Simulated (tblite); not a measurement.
Compound: C6H9FSeSi.
Atom-mapped SMILES: `[CH:1]#[C:2][Si@H:3]([F:4])[Se:5][CH2:6][C:7](=[CH2:8])[CH3:9]` (hydrogens: H10 on C1; H11 on Si3; H12, H13 on C6; H14, H15 on C8; H16, H17, H18 on C9)

Computed with GFN2-xTB (tblite), gas phase: L-BFGS steps from a force-field or distance-geometry start until the largest atomic force falls under 0.01 eV/Å.

Step 42: E = -736.0895 eV
```
atom  x, y, z in Å  |  force x, y, z in eV/Å
C1      3.4128    1.0029   -0.2645   -0.019  -0.007   0.025
C2      2.6864    0.2725    0.3553    0.011  -0.005   0.008
Si3     1.5677   -0.9641    1.1497   -0.065  -0.004   0.076
F4      2.4824   -2.0306    1.9286    0.016   0.000  -0.033
Se5     0.4928   -2.1517   -0.4535    0.018  -0.019  -0.037
C6     -0.4384   -0.6374   -1.3768    0.041  -0.072   0.013
C7     -1.4396    0.0221   -0.4924   -0.043   0.006  -0.040
C8     -2.5836   -0.5836   -0.2038    0.006   0.024  -0.003
C9     -1.1161    1.3865    0.0462    0.024   0.009   0.010
H10     4.0627    1.6509   -0.7765    0.021   0.053  -0.026
H11     0.7140   -0.4086    2.1902    0.021   0.027  -0.059
H12    -0.9130   -1.1278   -2.2266   -0.032   0.009  -0.029
H13     0.3341    0.0417   -1.7362    0.012   0.011   0.046
H14    -2.8167   -1.5576   -0.5976   -0.013  -0.024   0.010
H15    -3.3162   -0.1272    0.4367   -0.052   0.003   0.020
H16    -1.3047    1.4279    1.1163   -0.006   0.027   0.023
H17    -0.0801    1.6584   -0.1370    0.039  -0.030   0.008
H18    -1.7533    2.1321   -0.4299    0.021  -0.010  -0.011
```

Step 43: E = -736.0909 eV
```
atom  x, y, z in Å  |  force x, y, z in eV/Å
C1      3.4090    1.0172   -0.2588   -0.015  -0.020   0.029
C2      2.6831    0.2836    0.3579    0.010  -0.014   0.004
Si3     1.5722   -0.9628    1.1481   -0.093  -0.008   0.074
F4      2.4938   -2.0278    1.9211    0.017  -0.001  -0.041
Se5     0.4918   -2.1520   -0.4543    0.057  -0.029  -0.004
C6     -0.4458   -0.6466   -1.3791    0.042  -0.049  -0.001
C7     -1.4395    0.0188   -0.4919   -0.055   0.023  -0.049
C8     -2.5882   -0.5782   -0.2055    0.004   0.023   0.007
C9     -1.1070    1.3806    0.0473    0.013   0.027   0.019
H10     4.0619    1.6646   -0.7676    0.017   0.063  -0.028
H11     0.7197   -0.4183    2.1962    0.024   0.029  -0.069
H12    -0.9257   -1.1427   -2.2222   -0.048   0.001  -0.033
H13     0.3201    0.0318   -1.7513    0.045   0.025   0.046
H14    -2.8290   -1.5491   -0.6017   -0.020  -0.029   0.010
H15    -3.3157   -0.1165    0.4364   -0.070   0.001   0.029
H16    -1.3213    1.4311    1.1122    0.019   0.013   0.030
H17    -0.0638    1.6390   -0.1158    0.025  -0.042   0.017
H18    -1.7247    2.1336   -0.4427    0.025  -0.013  -0.037
```

Step 44: E = -736.0927 eV
```
atom  x, y, z in Å  |  force x, y, z in eV/Å
C1      3.4042    1.0360   -0.2518    0.000  -0.030   0.027
C2      2.6794    0.2970    0.3601    0.006  -0.027  -0.003
Si3     1.5763   -0.9614    1.1454   -0.087  -0.006   0.035
F4      2.5063   -2.0241    1.9113    0.022  -0.005  -0.046
Se5     0.4912   -2.1543   -0.4558    0.099  -0.037   0.037
C6     -0.4540   -0.6593   -1.3809    0.020   0.002  -0.019
C7     -1.4399    0.0146   -0.4915   -0.050   0.038  -0.044
C8     -2.5943   -0.5715   -0.2071   -0.009   0.017   0.016
C9     -1.0952    1.3733    0.0493   -0.007   0.033   0.022
H10     4.0614    1.6834   -0.7567   -0.011   0.054  -0.013
H11     0.7264   -0.4293    2.2004    0.007   0.041  -0.057
H12    -0.9411   -1.1601   -2.2169   -0.056  -0.008  -0.031
H13     0.3040    0.0195   -1.7663    0.081   0.033   0.040
H14    -2.8445   -1.5391   -0.6059   -0.024  -0.022   0.015
H15    -3.3168   -0.1029    0.4355   -0.075  -0.007   0.030
H16    -1.3412    1.4363    1.1073    0.052  -0.005   0.019
H17    -0.0433    1.6135   -0.0892   -0.004  -0.054   0.032
H18    -1.6876    2.1349   -0.4589    0.036  -0.019  -0.060
```

**Question.** Estimate the geometry and energy of step 45. (The exact step hangs on the optimiser's Hessian estimate; all steps are aligned on step 44, rigid shifts and turns removed.)

**Answer.** E = -736.0946 eV, largest force 0.140 eV/Å
```
atom  x, y, z in Å  |  force x, y, z in eV/Å
C1      3.3997    1.0538   -0.2456    0.018  -0.035   0.022
C2      2.6769    0.3081    0.3612    0.001  -0.035  -0.012
Si3     1.5782   -0.9605    1.1414   -0.043  -0.001  -0.024
F4      2.5154   -2.0208    1.9017    0.025  -0.009  -0.047
Se5     0.4918   -2.1590   -0.4579    0.119  -0.034   0.066
C6     -0.4607   -0.6717   -1.3810   -0.015   0.059  -0.032
C7     -1.4412    0.0108   -0.4909   -0.027   0.042  -0.021
C8     -2.6005   -0.5655   -0.2077   -0.032   0.007   0.021
C9     -1.0842    1.3666    0.0518   -0.028   0.018   0.009
H10     4.0608    1.7024   -0.7468   -0.054   0.027   0.015
H11     0.7319   -0.4369    2.1999   -0.026   0.060  -0.024
H12    -0.9543   -1.1738   -2.2129   -0.051  -0.013  -0.020
H13     0.2914    0.0085   -1.7744    0.107   0.032   0.028
H14    -2.8586   -1.5310   -0.6081   -0.023  -0.005   0.023
H15    -3.3203   -0.0906    0.4339   -0.065  -0.017   0.023
H16    -1.3576    1.4424    1.1026    0.077  -0.023   0.010
H17    -0.0250    1.5884   -0.0651   -0.027  -0.059   0.044
H18    -1.6524    2.1349   -0.4736    0.042  -0.014  -0.079
```

The energy changes by -0.0019 eV. The first-order estimate −F·Δx gives -0.0026 eV and the mean of the old and new forces, exact on a quadratic surface, -0.0019 eV. The step makes an angle of 83° with the force vector and moves no atom by more than 0.039 Å.

What follows is the cost of the whole relaxation. On one thread, Arm Neoverse N1 (aarch64), on a shared host, this took 1.6 s.
